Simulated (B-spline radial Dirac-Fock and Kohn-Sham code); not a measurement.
**Elastic scattering of 10.1 keV electrons by neutral einsteinium**

Model: relativistic (Dirac) partial waves in the static field of the Dirac-Fock atom with Furness-McCarthy exchange, without polarisation or absorption potentials. Program: a B-spline atomic structure program.

Input of the calculation (task.json; shells as n, l, electrons):

```json
{"items": [{
  "Z": 99,
  "q": 0,
  "cfg": [[1, 0, 2], [2, 0, 2], [2, 1, 6], [3, 0, 2], [3, 1, 6], [3, 2, 10], [4, 0, 2], [4, 1, 6], [4, 2, 10], [4, 3, 14], [5, 0, 2], [5, 1, 6], [5, 2, 10], [5, 3, 11], [6, 0, 2], [6, 1, 6], [7, 0, 2]],
  "A": 252,
  "rrms": 5.8505,
  "do": "elastic",
  "energies": [[10100.0, 0]],
  "theta": [0, 10, 20, 30, 40, 50, 60, 70, 80, 90, 100, 110, 120, 130, 140, 150, 160, 170, 180]
}]}
```

Launch: `python xray2_run.py task.json out`

| θ (°) | dσ/dΩ (a₀²/sr) | Sherman function |
| --- | --- | --- |
| 0 | 554 | 0.000 |
| 10 | 3.83 | -0.002 |
| 20 | 0.531 | 0.005 |
| 30 | 0.160 | 0.028 |
| 40 | 0.0712 | -0.004 |
| 50 | 0.0405 | -0.087 |
| 60 | 0.0276 | -0.103 |
| 70 | 0.0204 | 0.000 |
| 80 | 0.0148 | 0.170 |
| 90 | 0.0101 | 0.327 |
| 100 | 0.00665 | 0.347 |
| 110 | 0.00509 | 0.049 |
| 120 | 0.00581 | -0.339 |
| 130 | 0.00871 | -0.420 |
| 140 | 0.0132 | -0.339 |
| 150 | 0.0183 | -0.236 |
| 160 | 0.0230 | -0.146 |
| 170 | 0.0262 | -0.070 |
| 180 | 0.0274 | 0.000 |

The total elastic cross section is 3.98 a₀², the first transport cross section 0.211 a₀² and the second, weighted with (3/2) sin²θ, 0.308 a₀². The mean deflection is ⟨1 − cos θ⟩ = 0.0530, and 1.6 % of the collisions scatter beyond 90°.

On this grid of angles the cross section has a minimum near 110°.
